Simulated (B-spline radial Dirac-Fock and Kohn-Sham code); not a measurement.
## Np: eigenvalues, ΔSCF and the reference

System: the free neptunium atom, [Rn] 5f4 6d2 7s1 (an excited configuration).

The density-functional columns are spherical, spin-unpolarised Dirac-Kohn-Sham results without Breit or QED terms: −ε is minus the orbital energy of the initial state and ΔSCF the difference of two total energies. The reference in the last column comes from Dirac-Fock (average of configuration) total-energy differences with a finite nucleus, the Breit interaction including its frequency dependence, and self-energy and vacuum-polarisation corrections. All numbers are from a radial finite-basis atomic code, in eV; a selection of levels is shown. For the 1s level of heavy atoms much of the gap between ΔSCF and the reference is the Breit and QED part, -764.5 eV here; for other levels the error of the functional can be larger.

```csv
level,PBE −ε,PBE ΔSCF,Dirac-Fock
K (1s),118734.5,119519.5,118668.4
L1 (2s),22268.3,22416.8,22437.3
L2 (2p1/2),21504.2,21700.6,21605.0
L3 (2p3/2),17465.6,17616.2,17614.0
M1 (3s),5641.6,5685.2,5752.7
M2 (3p1/2),5288.7,5336.4,5376.7
M3 (3p3/2),4355.5,4395.8,4446.6
M4 (3d3/2),3789.8,3839.2,3856.7
M5 (3d5/2),3601.6,3648.5,3671.5
N1 (4s),1447.0,1465.4,1512.8
N2 (4p1/2),1286.4,1304.9,1342.3
N3 (4p3/2),1041.8,1058.3,1096.4
N4 (4d3/2),784.2,801.0,824.6
N5 (4d5/2),739.4,755.6,779.5
N6 (4f5/2),400.8,417.8,420.1
N7 (4f7/2),389.0,405.7,408.7
O1 (5s),323.1,331.7,347.8
O2 (5p1/2),260.0,268.3,279.1
O3 (5p3/2),201.4,208.9,221.0
O4 (5d3/2),108.6,115.4,117.2
O5 (5d5/2),99.84,106.5,108.5
"O6,7 (5f)",3.37,8.23,5.58
P2 (6p1/2),30.42,34.83,34.22
P3 (6p3/2),20.91,24.97,24.44
"P4,5 (6d)",1.85,4.73,3.60
Q1 (7s),4.00,6.36,5.22
```

Values without a named source are computed, but for edge energies of neutral atoms, which are taken from tables.
